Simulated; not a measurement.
Consider the substitution at a C–N bond: `FCNCF` + `NC[SiH3]` → `FCNC[SiH3]` + `NCF`.

Gas-phase electronic energies from the program, PBE0-D4/def2-TZVP geometries. CCSD(T)/CBS is the MP2 limit (def2-TZVPP, def2-QZVPP) plus CCSD(T) − MP2 in def2-TZVPP, frozen cores. DFT in def2-TZVPP. Each species was taken in one conformer, which may not be the lowest.

`FCNCF`:

```xyz
10

F     1.964   -0.020   -0.411
C     0.822   -0.817   -0.392
N    -0.175   -0.362    0.487
C    -0.939    0.769    0.154
F    -0.248    1.972    0.275
H     1.150   -1.817   -0.098
H     0.428   -0.830   -1.412
H     0.066   -0.432    1.465
H    -1.264    0.694   -0.887
H    -1.803    0.843    0.818
```

`NC[SiH3]`:

```xyz
10

N     0.317   -0.455   -1.409
C    -0.563    0.143   -0.411
Si    0.208   -0.001    1.301
H     1.199    0.040   -1.454
H    -0.094   -0.416   -2.333
H    -1.503   -0.420   -0.387
H    -0.838    1.192   -0.602
H     1.567    0.609    1.284
H     0.331   -1.422    1.713
H    -0.624    0.730    2.297
```

`FCNC[SiH3]`:

Z-matrix (Å, degrees):
```
C
N 1 1.400
F 1 1.407 2 113.5
H 1 1.092 2 110.2 3 119.0
H 1 1.093 2 110.1 3 -118.5
C 2 1.454 1 116.5 3 62.8
H 2 1.011 1 111.8 3 -68.3
Si 6 1.884 2 111.1 1 174.4
H 6 1.099 2 113.2 1 -61.2
H 6 1.096 2 108.4 1 56.4
H 8 1.485 6 110.8 2 -65.4
H 8 1.487 6 109.7 2 173.5
H 8 1.489 6 109.3 2 54.2
```

`NCF`:

Z-matrix (Å, degrees):
```
C
F 1 1.406
N 1 1.402 2 113.7
H 1 1.092 2 106.1 3 121.3
H 1 1.092 2 106.1 3 -121.3
H 3 1.010 1 112.8 2 62.5
H 3 1.010 1 112.8 2 -62.5
```

```json
{"level": "ωB97M-V", "ΔE (eV)": "-0.17"}
{"level": "r2SCAN", "ΔE (eV)": "-0.18"}
{"level": "MP2/def2-TZVPP", "ΔE (eV)": "-0.18"}
{"level": "CCSD(T)/def2-TZVPP", "ΔE (eV)": "-0.17"}
```

Task: What does CCSD(T)/CBS give? (Best estimate.)

Result: Computed: -0.17 eV. The listed levels differ from it by 0.00, -0.01, -0.01, 0.00 eV.

Largest T1 diagnostic among the species: 0.011.

CCSD(T)/CBS has its own doubt, a few kJ/mol and more with outer-core shells, so smaller differences from it don't rank the levels.

Wall times of runs on species here (7 to 13 atoms): PBE0-D4/def2-TZVPP single point (4 runs), 1.1 to 4.3 s each; B97M-V/def2-TZVPP single point (3 runs), 4 to 17 s each; wB97M-V/def2-TZVPP single point (4 runs), 4.3 to 14 s each; PBE0-D4/def2-TZVP relaxation (4 runs), 8 to 34 s each; PBE0-D4/def2-TZVP vibrational analysis (3 runs), 32 s to 6.8 min each; CCSD(T)/def2-TZVPP single point (4 runs), 13 s to 3.5 min each. They ran on 2 to 4 threads of AMD EPYC 7R43 or Arm Neoverse V2 (where recorded). Some hosts were shared, so the times are rough. The program was a development build.
